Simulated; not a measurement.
Results of a calculation; reference values are marked as such.
Problem. Isoelectronic series with 12 electrons, each ion in its NIST ground configuration. Code: a radial shooting solver on a logarithmic mesh with Libxc functionals. Model: Dirac Kohn-Sham, LDA (Slater exchange, Perdew-Wang correlation), spin-unpolarised, spherical densities, finite nucleus; Fermi nuclear charge, rms radius of each element as measured or else 0.836 A^(1/3) + 0.57 fm. Total energies (hartree) and mean radii <r> (bohr) (* marks an orbital that is empty in some or all of the ions):

ion,configuration,E (hartree),4s1/2*,3p3/2*,3p1/2*,3s1/2,2p3/2
Hf60+,[Ne] 3s2,-10900.2767,0.3498,0.1883,0.1775,0.1893,0.07248
Ta61+,[Ne] 3s2,-11239.9698,0.3438,0.1853,0.1743,0.1860,0.07137
Re63+,[Ne] 3s2,-11938.8304,0.3322,0.1796,0.1682,0.1796,0.06925
Os64+,[Ne] 3s2,-12298.1598,0.3267,0.1768,0.1653,0.1766,0.06823
Ir65+,[Ne] 3s2,-12664.2917,0.3213,0.1741,0.1624,0.1736,0.06724
Pt66+,[Ne] 3s2,-13037.2473,0.3161,0.1715,0.1596,0.1707,0.06627
Au67+,[Ne] 3s2,-13417.1845,0.3109,0.1690,0.1569,0.1679,0.06533
Hg68+,[Ne] 3s2,-13804.1778,0.3059,0.1665,0.1543,0.1651,0.06442
Tl69+,[Ne] 3s2,-14198.3907,0.3011,0.1641,0.1517,0.1624,0.06352
Pb70+,[Ne] 3s2,-14599.9011,0.2963,0.1618,0.1491,0.1598,0.06265
Bi71+,[Ne] 3s2,-15008.8670,0.2917,0.1595,0.1467,0.1572,0.06181
Po72+,[Ne] 3s2,-15425.3683,0.2872,0.1572,0.1443,0.1547,0.06098
At73+,[Ne] 3s2,-15849.7284,0.2827,0.1551,0.1419,0.1522,0.06017

Estimate the row of W62+ ([Ne] 3s2).

Solution. E (hartree) -11586.1176; 4s1/2* 0.3379; 3p3/2* 0.1824; 3p1/2* 0.1712; 3s1/2 0.1827; 2p3/2 0.07030.

Time and hardware: 14 timed runs behind this needed 0.03 to 0.04 s of wall time each (median 0.03 s), on one thread (processor not recorded).
